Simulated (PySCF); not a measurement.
Compound: (F2In-mu-Cl)2.
Bonds: In1–F2, In1–F3, In1–Cl4, In1–Cl8, Cl4–In5, In5–F6, In5–F7, In5–Cl8.

The closed-shell ground state was solved at several levels (PySCF, density fitting, gas phase). Geometry: PBE0-D3(BJ)/def2-SVP, one conformer, isolated molecule. Atoms past krypton carry effective core potentials; spin–orbit coupling is left out. The dipole stays under 0.02 D at every level.

| level | basis functions | HOMO (eV) | LUMO (eV) | gap (eV) |
| --- | --- | --- | --- | --- |
| CAM-B3LYP/def2-SVPD | 210 | -12.38 | -2.83 | 9.55 |
| PBE0/pcSseg-1 (def2-TZVP on In) | 216 | -10.91 | -3.65 | 7.26 |

What might KT2/pcSseg-1 (def2-TZVP on In) (216 basis functions) give for the same quantities?

HOMO -9.35 eV, LUMO -4.63 eV, gap 4.72 eV.

Over all these levels, which gives the widest orbital gap and which the narrowest?

CAM-B3LYP/def2-SVPD (range-separated hybrid) has the widest, 9.55 eV, and KT2/pcSseg-1 (def2-TZVP on In) (GGA) the narrowest, 4.72 eV. Functional and basis both differ between the two, so the spread mixes both effects.

Wall times with 8 atoms in the input: KT2/pcSseg-1 In:def2-TZVP NMR shielding, 55 s; PBE0/pcSseg-1 In:def2-TZVP NMR shielding, 78 s; TDDFT CAM-B3LYP/def2-SVPD, 7.2 min. They ran on one thread of Arm Neoverse V1. This isn't a like-for-like benchmark. The hosts were shared with other jobs, which can slow a run.
